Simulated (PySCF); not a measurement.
Spin states and ions at one geometry of Ra(NC)2

PySCF 2.14.0, RKS PBE0, Ra CRENBL with ECP78, N def2-SVP, C def2-SVP; non-relativistic Hamiltonian with scalar-relativistic core potentials where named; density fitting; no spin-orbit coupling; singlets restricted, open shells unrestricted. The geometry is relaxed for charge 0, singlet, vacuum:

```xyz
5

Ra    0.9275    0.0170    0.0000
N    -0.3352   -0.0061    2.2421
C    -0.3448   -0.0063    3.4238
N    -0.3352   -0.0061   -2.2421
C    -0.3448   -0.0063   -3.4238
```

Energies count from the relaxed state; an electron taken off or put on is at rest in vacuum. Charges and spins are Mulliken's.

**Question.** Order these states by energy, lowest first.
A. charge 0, triplet, vacuum
B. charge 0, singlet, vacuum
C. charge +1, doublet, vacuum
D. charge -1, doublet, vacuum

**Answer.** D (-1.32 eV), B (0.00 eV), A (4.31 eV), C (8.99 eV).

**Question.** How do charge and spin on the first atom follow?

**Answer.** 
```
                     state  spin squared  charge on Ra1 (e)  spin on Ra1 (e)  dipole about the centre of mass (D)
 charge 0, singlet, vacuum          0.00               1.27             0.00                                 8.42
 charge 0, triplet, vacuum          2.01               0.62             1.00                                 0.36
charge +1, doublet, vacuum          0.76               1.55             0.00                                 4.35
charge -1, doublet, vacuum          0.75               0.34             0.99                                 1.60
```

With an electron taken off (doublet) the charges change, summed by element, by Ra +0.28 e, N +0.16 e, C +0.55 e. The vertical ionisation energy is 8.99 eV, against −ε(HOMO) = 7.18 eV of the relaxed state. The level lies 1.8 eV too high, as is usual for semilocal functionals and global hybrids, which keep a self-interaction error.

With an electron put on (doublet) the charges change, summed by element, by Ra -0.93 e, N +0.05 e, C -0.12 e. The vertical electron affinity is 1.32 eV, against −ε(LUMO) = 2.37 eV of the relaxed state. The basis has no diffuse functions, which an added electron needs.

Open shells may have lower solutions than those found. Hard to converge, so the more doubtful: charge 0, triplet, vacuum.

No frequency check is given that shows the relaxed geometry to be a minimum, and it was reached by following one of several unstable modes of a saddle point.

Timing: 6 timed runs behind this (inputs of 5 atoms) took 1.8 to 25 s of wall time each (median 10 s), on 2 threads of Arm Neoverse V2. The hosts were shared, so the times are rough.
